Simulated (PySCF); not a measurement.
A PySCF script (with the pyscf-properties extension) for the NMR shieldings of `[SiH2](C#C)[CH2][GeH2][F]`, C3H7FGeSi, on a GFN2-xTB geometry:

```python
import basis_set_exchange as bse
import numpy as np
from pyscf import gto, dft
from pyscf.prop import nmr

atoms = """
C     2.845964    0.533967    0.643555
C     1.981506   -0.011567    0.009847
Si    0.651349   -0.843369   -0.974120
C    -0.899175    0.267743   -0.867297
Ge   -1.625830    0.389003    0.953162
F    -2.031964   -1.259128    1.404852
H     3.604088    1.008207    1.199032
H     1.075022   -0.894425   -2.382166
H     0.391273   -2.177026   -0.428881
H    -1.679192   -0.134265   -1.514654
H    -0.669272    1.270380   -1.224143
H    -0.679734    0.780645    2.057190
H    -2.968423    1.070322    1.105894
"""
names = dict.fromkeys(["C", "Si", "Ge", "F", "H"], "pcSseg-1")
basis = {el: gto.basis.parse(bse.get_basis(n, elements=[el], fmt="nwchem")) for el, n in names.items()}
mol = gto.M(atom=atoms, basis=basis, charge=0, verbose=0)
mf = dft.RKS(mol, xc="PBE0")
mf.grids.level = 2
mf.grids.alignment = dft.numint.BLKSIZE   # the property module wants whole blocks of grid points
mf.conv_tol = 1e-9
mf.kernel()

calc = nmr.RKS(mf)   # GIAO
C = mf.mo_coeff
Co = C[:, mf.mo_occ > 0]
resp = mf.gen_response(singlet=True, hermi=2)
def vind(x):   # induced exchange potential for any number of trial vectors
    d = np.einsum("pi,xij,qj->xpq", C, 2 * x.reshape(-1, C.shape[1], Co.shape[1]), Co, optimize=True)
    return np.einsum("xpq,pi,qj->xij", resp(d - d.transpose(0, 2, 1)), C, Co, optimize=True).ravel()
mo1, _ = nmr.rhf.solve_mo1(calc, with_cphf=vind)
sigma = calc.kernel(mo1)
for i, s in enumerate(sigma):   # ppm
    print("%2d %-2s %9.2f" % (i, mol.atom_pure_symbol(i), np.trace(s) / 3))
```

Problem. Give the expected output.

Solution. 
```
 0 C      81.25
 1 C     100.47
 2 Si    417.91
 3 C     186.63
 4 Ge   1287.06
 5 F     426.68
 6 H      29.73
 7 H      26.92
 8 H      26.97
 9 H      31.13
10 H      31.58
11 H      25.94
12 H      25.93
```

These numbers come from an equivalent density-fitted implementation of the same equations, which agrees with the script to about 0.01 ppm for H and up to a few tenths of a ppm for heavy atoms, so last digits may differ.

Relativistic effects, spin–orbit coupling among them, are left out; they matter for Ge and for the light atoms bonded to it.

Size and cost of the density-fitted run: 168 basis functions, 29 s wall time on 1 thread of an Intel Xeon Platinum 8488C, shared host; peak memory 0.72 GiB.
